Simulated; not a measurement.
Ac II, configuration [Rn] 7s2. Method: Dirac Kohn-Sham, PBE, spin-unpolarised, spherical densities, point nucleus; computed with a radial shooting solver on a logarithmic mesh with Libxc functionals.

Normalised radial functions P(r) = r R(r) (large component), r in bohr:

```
   r/bohr * 5p3/2, o 5d3/2, + 6s1/2 (the largest magnitude, 1.3, reaches the edge; | marks zero, & curves that meet)
 0.001462                             & +
 0.001715                             & +
 0.002013                             & +
 0.002362                             & +
  0.00275                             & +
 0.003227                             & +
 0.003787                             o*+
 0.004444                             o*+
 0.005215                             o* +
  0.00612                             o*+
 0.007124                             o &
  0.00836                             o &
 0.009811                             o +*
  0.01151                             o+ *
  0.01351                             o+  *
  0.01586                             +o   *
  0.01861                            +|o    *
  0.02166                           + |o     *
  0.02542                           + | o    *
  0.02983                          +  |  o    *
    0.035                         +   |  o    *
  0.04108                         +   |    o *
  0.04821                          +  |    *o
  0.05612                           + |  *   o
  0.06586                             &       o
  0.07728                         *   | +      o
  0.09069                     *       |   +    o
   0.1064                   *         |    +   o
   0.1249                  *          |    +o
   0.1454                     *       |  &
   0.1706                          *o +
   0.2002                      o  +   |   *
    0.235                  o   +      |          *
   0.2757               o      +      |              *
   0.3236                 o      +    |              *
   0.3767                     o       +        *
   0.4421                            *o     +
   0.5188                 *           |        o+
   0.6088       *                     |          +     o
   0.7144  *                          |      +               o
   0.8384  *                          +                        o
   0.9839       *            +        |                      o
    1.145             *+              |                  o
    1.344          +        *         |             o
    1.577         +              *    |        o
    1.851            +              * |    o
    2.172                 +          *| o
    2.549                     +       *o
    2.968                         +   &
    3.482                           + &
    4.087                            +&
    4.796                             &
    5.628                             &
    6.604                             &
    7.689                             &
    9.023                             &
    10.59                             &
    12.43                             &
```

5p3/2: eigenvalue -170.79 eV, 3 radial nodes at r = 0.0651, 0.184, 0.439 bohr, <r> = 0.828 bohr, 90 % of the charge inside 1.18 bohr. 5d3/2: eigenvalue -90.471 eV, 2 radial nodes at r = 0.160, 0.445 bohr, <r> = 0.945 bohr, 90 % of the charge inside 1.38 bohr. 6s1/2: eigenvalue -47.399 eV, 5 radial nodes at r = 0.0163, 0.0667, 0.171, 0.380, 0.837 bohr, <r> = 1.60 bohr, 90 % of the charge inside 2.27 bohr.

Timing: the run behind this took 0.26 s (wall time) on one thread (processor not recorded).
